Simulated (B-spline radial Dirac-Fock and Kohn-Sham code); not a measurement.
## Es⁺: non-radiative channels of the 4d3/2 vacancy

System: einsteinium as Es⁺ in the configuration 1s2 2s2 2p6 3s2 3p6 3d10 4s2 4p6 4d10 4f14 5s2 5p6 5d10 5f11 6s2 6p6 7s1.

The run's input, task.json:

```json
{"items": [{
  "Z": 99,
  "q": 1,
  "cfg": [[1, 0, 2], [2, 0, 2], [2, 1, 6], [3, 0, 2], [3, 1, 6], [3, 2, 10], [4, 0, 2], [4, 1, 6], [4, 2, 10], [4, 3, 14], [5, 0, 2], [5, 1, 6], [5, 2, 10], [5, 3, 11], [6, 0, 2], [6, 1, 6], [7, 0, 1]],
  "A": 252,
  "rrms": 5.8505,
  "do": ["binding", "quiet", "decay"],
  "holes": ["K", "L1", "L2", "L3", "M1", "M2", "M3", "M4", "M5", "N1", "N2", "N3", "N4", "N5", "N6", "N7"]
}]}
```

Launch: `python xray_run.py task.json out`

These are calculated numbers from a radial B-spline solver; the model is independent-particle radiative and Coulomb Auger rates from relativistic LDA hole-state orbitals, with Dirac-Fock energies. Kinetic energies are configuration averages from the vacuum level; the two-hole energies are estimated from single-hole states.

```csv
transition,kinetic energy (eV),width (meV),share (%)
N4-N6O2,–,776,12.6
N4-N7O2,–,107,1.7
N4-N6O3,–,865,14.0
N4-N6O4,–,871,14.1
N4-N6O5,–,903,14.7
N4-N7O4,–,920,14.9
N4-N6P1,–,163,2.7
N4-N6P2,–,124,2.0
N4-O1O4,417.0,80.8,1.3
N4-N6P3,–,114,1.9
N4-N6O6,–,67.4,1.1
N4-O3O4,587.7,122,2.0
N4-O4O4,709.2,80.9,1.3
N4-O4O5,722.3,157,2.5
N4-O4O6,855.4,65.9,1.1
N4-O4O7,856.6,90.2,1.5
```

A dash stands for an energy that rests on an unreliable hole state.

Coster-Kronig rates are the weakest part of this model and often come out 1.5 to 2.5 times too large. The listed channels hold 89 % of the non-radiative rate. Summed by principal shells, of 6.16 eV in all: NNO 78.5 %, NOO 13.0 %, NNP 7.4 %, NOP 0.9 %, NNQ 0.2 %.
